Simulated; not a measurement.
Program: an electronic-structure code. Geometries: PBE0-D4/def2-TZVP. ΔE: electronic, gas phase. CBS: MP2 limit from def2 TZ/QZ plus the TZ coupled-cluster correction, frozen cores. This one scheme is used for every species. Functionals use def2-TZVPP. One conformer a species, not always the lowest.

`[OH][AlH][SiH3]` + `C=CCN` → `C=CCN[SiH3]` + `[OH][AlH2]`  (cleavage of the Si–Al bond)

```csv
level,ΔE (kcal/mol)
PBE0-D4,-7.9
MP2/def2-TZVPP,-13.2
SCS-MP2/def2-TZVPP,-13.2
CCSD/CBS(def2),-10.9
```

(1) What does CCSD(T)/CBS give? (An estimate is asked.)

Largest T1 diagnostic among the species: 0.014.

Answers

(1) The calculation gave: -10.7 kcal/mol. The listed levels differ from it by 2.8, -2.5, -2.5, -0.2 kcal/mol.

Leaving LDA and LC-ωPBE aside and taking each functional with its dispersion term where it has one, the values, not all of them listed here, spread over 5.8 kcal/mol, from BHLYP-D4 to PBE-D4. LDA lies −2.3 kcal/mol from PBE without D4. From BLYP to BHLYP (50 % exact exchange), in def2-TZVPP and without D4, ΔE moves by −2.9 kcal/mol.

CCSD(T)/CBS has its own doubt, a few kJ/mol and more with outer-core shells, so smaller differences from it don't rank the levels.

Wall-clock times of runs on species here (5 to 14 atoms): PBE-D4/def2-TZVPP single point (4 runs), 0.7 to 3.4 s each; PBE0-D4/def2-TZVP vibrational analysis (4 runs), 22 s to 4.2 min each. They ran on 2 to 4 threads of Arm Neoverse V1 (where recorded). Some hosts were shared, so the times are rough. The program was a development build.
